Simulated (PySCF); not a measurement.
## Spinor energies of Cm⁷³⁺ (curium, charge +73)

Start: [Ar] 3d5; 3d3/2 filled at m_j = -3/2, -1/2, +1/2, +3/2; 3d5/2 filled at m_j = +5/2. Calculated with PySCF 2.14 in an uncontracted even-tempered set (15 s from 28 bohr⁻², ratio 2.8; 13 p from 36 bohr⁻², ratio 2.8; 8 d from 36 bohr⁻², ratio 2.8; 3 f from 120 bohr⁻², ratio 3): generalised Hartree-Fock with the X2C-1e Hamiltonian and a Gaussian nucleus; one run each with spin-orbit coupling (SO) switched off, then screened by Boettger's factors.

| spinor shell | electrons | ε, spin-free (eV) | ε, screened SO (eV) | weight of nominal j (screened SO) | rms radius, screened SO (bohr) |
| --- | --- | --- | --- | --- | --- |
| 1s1/2 | 2 | -134853.1 | -134739.1 | 1.000 | 0.0143 |
| 2s1/2 | 2 | -30328.8 | -30286.7 | 1.000 | 0.0577 |
| 2p1/2 | 2 | -25909.0 | -29473.2 | 1.000 | 0.0481 |
| 2p3/2 | 4 | -25909.0 | -24664.6 | 1.000 | 0.0579 |
| 3s1/2 | 2 | -11474.0 | -11460.7 | 1.000 | 0.144 |
| 3p1/2 | 2 | -10207.5 | -11139.7 | 1.000 | 0.135 |
| 3p3/2 | 4 | -10207.5 | -9870.0 | 1.000 | 0.154 |
| 3d3/2 | 4 | -9326.0 | -9447.1 | 0.999 | 0.130 |
| 3d5/2 | 1 | -9326.0 | -9190.5 | 1.000 | 0.135 |

```tsv
quantity	spin-free	screened SO
E (hartree)	-25296.88926	-25422.00552
M_J	5/2	5/2
⟨J²⟩	8.750	8.751
⟨L²⟩	0.000	7.361
⟨S²⟩	8.750	2.667
```

Each row is a mean over spinors that exchange with the open shell spreads, by up to 38.393 eV (3p3/2).

Breit and QED terms are absent; they matter most for the inner s and p1/2 levels.

Densities and radii are taken from the X2C orbitals without a picture-change correction, which distorts them close to the nucleus.

Without spin-orbit coupling the j labels of p, d and f shells carry no meaning; the spin-free column gives the mean over the occupied spinors of each nl shell.

Timing: of two timed runs behind this, the shorter took 6.5 s of wall time and the longer 17 s, on one thread of Arm Neoverse N1. The hosts were shared, so the times are rough. Work shared with other runs, such as the integrals, isn't counted.
